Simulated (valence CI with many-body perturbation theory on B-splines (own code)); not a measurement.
Th IX: electric-dipole lines

Computed by configuration interaction combined with many-body perturbation theory (CI+MBPT): four valence electrons over a frozen Dirac-Fock core [Xe] 4f14 5d10, radial functions for each j: 7 s, 7 p, 7 d, 7 f, 4 g, 2 h, with the one-electron correlation potential Σ1 (screened to all orders), the two-electron term Σ2, the three-electron term Σ3, Breit, model QED; selected single and double excitations, second order for the rest, scaled by the run's own slope (own B-spline code, finite nucleus).

No measured spectrum was set against this ion. As an estimate, levels hold to about 250 cm⁻¹ or 0.2 % of their energy and the worst to 1 %, as in measured heavy ions of charge 2 to 7; those with d or f electrons hold less well. The list stops below the first excitations out of the core.

Lines 351 to 400 of 532 in falling wavelength, among levels below 57.841 eV, chosen from the strongest by gf and those to the six lowest levels. Wavelengths and rates use the calculated energies, so an error of 500 cm⁻¹ moves a line at 464.2 Å by 0.23 % and its rate by three times that or more. Electric multipoles are in the length gauge, E1 and E2 with the static RPA response of the core. Weak lines are less certain than strong ones. Lines between different terms over intervals too small for the method are left out, as are lines whose strength nearly cancels. Where a level lies close to another of its J and parity, the split of strength between their lines is uncertain. The highest levels of a list are the least certain.

Levels are named by their leading jj configuration (3d3/2^4 stands for four electrons in 3d with j = 3/2), which in mixed levels can hold well under half, so a name can repeat and another be missing. Letters in brackets count levels of one name in rising energy.

```csv
λ vac (Å),Upper,Lower,A (s⁻¹),log gf,Branch %
464.2,(5f5/2 6s 6p1/2 6p3/2) J=1 [b],(5f5/2 6s^2 6p1/2) J=2,6.84e+07,-2.18,0.7
462.2,(5f7/2 6s 6p1/2 6p3/2) J=4 [b],(5f7/2 6s^2 6p1/2) J=4,1.86e+08,-1.27,22.6
462.2,(6s 6p1/2 6p3/2^2) J=3,(6s^2 6p1/2 6p3/2) J=2,5.29e+08,-0.93,43.6
461.0,(6s^2 6p3/2 6d3/2) J=2,(6s^2 6p3/2^2) J=2,6.00e+07,-2.02,0.3
460.0,(5f7/2 6s 6p1/2 6p3/2) J=3 [a],(5f5/2 6s^2 6p1/2) J=3,5.73e+08,-0.90,50.3
458.5,(5f7/2 6s 6p1/2 6p3/2) J=4 [a],(5f5/2 6s^2 6p1/2) J=3,9.59e+06,-2.57,1.1
458.0,(5f7/2 6s 6p1/2 6p3/2) J=2 [a],(5f5/2 6s^2 6p1/2) J=2,8.67e+08,-0.87,9.8
457.3,(5f5/2 6s 6p1/2 6p3/2) J=3 [a],(6s^2 6p3/2^2) J=2,8.91e+08,-0.71,6.0
456.9,(5f7/2 6s 6p1/2 6p3/2) J=4 [b],(5f7/2 6s^2 6p1/2) J=3,6.05e+07,-1.77,7.3
456.8,(6s^2 6p3/2 6d5/2) J=2,(6s^2 6p3/2^2) J=2,6.62e+08,-0.98,3.5
456.6,(6s 6p1/2^2 6d3/2) J=2,(6s 6p1/2^2 6p3/2) J=2,1.66e+09,-0.59,42.0
456.0,(6s^2 6p1/2 7s) J=1,(6s^2 6p3/2^2) J=2,7.91e+07,-2.13,0.5
455.7,(5f7/2 6s 6p1/2 6p3/2) J=3 [b],(5f7/2 6s^2 6p1/2) J=4,5.63e+08,-0.91,5.5
453.2,(6s^2 6p1/2 7p1/2) J=1,(6s 6p1/2^2 6p3/2) J=2,2.33e+08,-1.67,2.6
452.6,(6s^2 6p3/2 6d5/2) J=3,(5f5/2 6s^2 6p1/2) J=2,2.60e+09,-0.25,7.7
452.1,(5f7/2 6s 6p1/2 6p3/2) J=3 [b],(5f5/2 6s^2 6p1/2) J=2,1.26e+08,-1.57,1.2
451.1,(6s^2 6p3/2 6d5/2) J=3,(5f7/2 6s^2 6p1/2) J=3,2.15e+08,-1.34,0.6
451.0,(5f7/2 6s 6p1/2 6p3/2) J=4 [c],(5f7/2 6s^2 6p1/2) J=4,6.82e+08,-0.73,25.6
450.6,(5f7/2 6s 6p1/2 6p3/2) J=3 [b],(5f7/2 6s^2 6p1/2) J=3,1.30e+08,-1.56,1.3
449.3,(6s^2 6p3/2 6d3/2) J=1,(6s^2 6p3/2^2) J=2,5.00e+08,-1.34,0.8
449.2,(6s^2 6p3/2 6d5/2) J=1,(5f5/2 6s^2 6p1/2) J=2,7.39e+08,-1.17,4.8
448.5,(5f5/2 6s 6p1/2 6p3/2) J=1 [b],(6s^2 6p3/2^2) J=0,1.31e+09,-0.93,12.5
447.9,(5f5/2 6s 6p1/2 6p3/2) J=2 [b],(5f5/2 6s^2 6p1/2) J=3,2.75e+08,-1.38,3.7
446.3,(5f5/2 6s 6p1/2 6p3/2) J=3 [b],(6s^2 6p3/2^2) J=2,3.81e+08,-1.10,1.5
446.0,(5f7/2 6s 6p1/2 6p3/2) J=4 [c],(5f7/2 6s^2 6p1/2) J=3,1.47e+08,-1.40,5.5
445.3,(5f5/2 6s 6p1/2 6p3/2) J=2 [a],(6s^2 6p3/2^2) J=2,2.73e+08,-1.39,2.8
445.3,(5f5/2 6s 6p1/2 6p3/2) J=3 [c],(5f5/2 6s^2 6p1/2) J=3,1.34e+06,-3.56,0.0
444.5,(6s^2 6p1/2 6d3/2) J=1,(6s^2 6p1/2 6p3/2) J=2,3.78e+08,-1.47,0.6
443.8,(5f7/2 6s 6p1/2 6p3/2) J=5 [b],(5f7/2 6s^2 6p1/2) J=4,4.41e+08,-0.84,45.4
443.7,(5f5/2 6s 6p1/2 6p3/2) J=2 [c],(5f5/2 6s^2 6p1/2) J=2,9.95e+08,-0.83,3.8
442.3,(5f5/2 6s 6p1/2 6p3/2) J=2 [c],(5f7/2 6s^2 6p1/2) J=3,2.11e+08,-1.51,0.8
441.2,(5f5/2 6s 6p1/2 6p3/2) J=1 [a],(6s^2 6p3/2^2) J=2,9.19e+06,-3.09,0.1
439.3,(5f5/2 6s 6p1/2 6p3/2) J=4 [b],(5f7/2 6s^2 6p1/2) J=4,7.40e+08,-0.72,8.8
437.4,(5f7/2 6s 6p1/2 6p3/2) J=4 [b],(5f5/2 6s^2 6p1/2) J=3,1.05e+08,-1.57,12.8
437.0,(5f7/2 6s 6p1/2 6p3/2) J=2 [a],(5f5/2 6s^2 6p1/2) J=3,4.38e+08,-1.20,5.0
434.5,(5f5/2 6s 6p1/2 6p3/2) J=4 [b],(5f7/2 6s^2 6p1/2) J=3,3.12e+08,-1.10,3.7
434.4,(6s^2 6p3/2 6d5/2) J=1,(6s^2 6p3/2^2) J=0,8.85e+09,-0.12,57.4
433.9,(5f7/2 6s 6p1/2 6p3/2) J=2 [b],(5f5/2 6s^2 6p1/2) J=2,7.43e+08,-0.98,9.7
432.6,(5f7/2 6s 6p1/2 6p3/2) J=2 [b],(5f7/2 6s^2 6p1/2) J=3,5.69e+08,-1.10,7.4
432.4,(6s^2 6p1/2 6d5/2) J=3,(6s^2 6p1/2 6p3/2) J=2,1.22e+10,0.38,93.0
432.1,(6s^2 6p3/2 6d5/2) J=3,(5f5/2 6s^2 6p1/2) J=3,3.41e+07,-2.18,0.1
431.9,(5f7/2 6s 6p1/2 6p3/2) J=1,(5f5/2 6s^2 6p1/2) J=2,9.61e+08,-1.09,6.7
431.6,(5f7/2 6s 6p1/2 6p3/2) J=3 [b],(5f5/2 6s^2 6p1/2) J=3,6.30e+09,0.09,61.8
430.6,(6s^2 6p1/2 6d5/2) J=2,(6s^2 6p1/2 6p3/2) J=2,1.88e+06,-3.58,0.0
429.2,(5f7/2 6s 6p1/2 6p3/2) J=3 [a],(6s^2 6p3/2^2) J=2,2.53e+06,-3.31,0.2
427.4,(5f7/2 6s 6p1/2 6p3/2) J=4 [c],(5f5/2 6s^2 6p1/2) J=3,1.42e+09,-0.46,53.4
426.8,(5f5/2 6s 6p1/2 6p3/2) J=3 [d],(5f7/2 6s^2 6p1/2) J=3,6.90e+07,-1.88,0.9
424.9,(5f7/2 6s 6p1/2 6p3/2) J=4 [d],(5f7/2 6s^2 6p1/2) J=4,2.21e+09,-0.27,31.8
424.7,(6s 6p1/2^2 6d5/2) J=3,(6s 6p1/2^2 6p3/2) J=2,1.29e+10,0.39,81.4
423.9,(5f5/2 6s 6p1/2 6p3/2) J=2 [c],(5f5/2 6s^2 6p1/2) J=3,3.07e+07,-2.38,0.1
```

Cost: the run behind this took 4.1 min of wall time on one thread of Intel Xeon at 2.3 GHz. The host was shared with other jobs, which can slow a run.
